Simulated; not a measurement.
The numbers below are computed, except where a source is named.
Hs3+, configuration [Rn] 5f14 6d4 7d1 (not the ground configuration).

Code: a radial shooting solver on a logarithmic mesh with Libxc functionals. Model: scalar-relativistic Kohn-Sham, LDA (Slater exchange, Perdew-Wang correlation), spin-polarised, spherical densities, point nucleus; open shells are filled with parallel spins first (spin-orbit coupling, left out, can overturn this in heavy ions).

Energy parts (eV):
| part | energy |
|---|---|
| total | -1159248.58 |
| kinetic | 1507929.32 |
| electron-nucleus | -3064026.81 |
| Hartree | 413623.46 |
| exchange-correlation | -16774.54 |

Orbitals (lengths in bohr, moments of r in powers of bohr; <r^-3> diverges for s and p1/2; r(max) is where P^2 peaks):
orbital  occ.  eigenvalue (eV)    r(max)  <r^-3>       <r^4>
1s up       1        -175068.8  0.005750       -   7.711e-08
1s down     1        -175068.8  0.005750       -   7.711e-08
2s up       1        -35040.85   0.03665       -   9.641e-06
2s down     1        -35040.71   0.03665       -   9.641e-06
2p up       3        -26853.76   0.03348   97610  0.00001109
2p down     3        -26853.63   0.03348   97610  0.00001109
3s up       1        -9311.126    0.1056       -   0.0003425
3s down     1        -9311.063    0.1056       -   0.0003425
3p up       3        -7118.823    0.1134   25290   0.0004879
3p down     3        -7118.759    0.1134   25290   0.0004879
3d up       5        -5714.182   0.09360    2336   0.0003893
3d down     5        -5714.084   0.09360    2336   0.0003893
4s up       1        -2623.853    0.2341       -    0.006467
4s down     1        -2623.737    0.2341       -    0.006467
4p up       3        -1915.001    0.2599    7216     0.01022
4p down     3        -1914.889    0.2599    7216     0.01022
4d up       5        -1380.311    0.2625   625.1     0.01244
4d down     5        -1380.183    0.2625   625.1     0.01243
4f up       7        -868.1801    0.2218   146.3     0.01164
4f down     7        -868.0590    0.2218   146.3     0.01164
5s up       1        -678.7226    0.4690       -     0.09662
5s down     1        -678.4733    0.4690       -     0.09662
5p up       3        -445.3217    0.5346    2007      0.1749
5p down     3        -445.0850    0.5346    2006      0.1748
5d up       5        -254.2703    0.5904   150.5      0.3128
5d down     5        -254.0020    0.5904   150.6      0.3114
5f up       7         -79.3209    0.6702   23.40      0.9996
5f down     7         -78.7266    0.6696   23.62      0.9616
6s up       1        -142.4510    0.9497       -       1.898
6s down     1        -141.2826    0.9474       -       1.856
6p up       3         -83.6674     1.159   363.0       4.838
6p down     3         -81.6181     1.152   372.5       4.702
6d up       4         -38.9572     1.526   16.58       19.47
6d down     0         -36.2014     1.513   16.91       19.89
7d up       1         -15.0399     4.005   3.126       557.8
7d down     0         -13.6901     4.128   2.820       669.4

The highest occupied level is 7d up at -15.040 eV. The configuration is held as typed, so some empty levels lie below it. Spin moment in Bohr magnetons: 5. The density falls to 0.001 e/bohr^3 at r = 4.75 bohr.

Timing: the run behind this took 0.42 s (wall time) on one thread (processor not recorded).
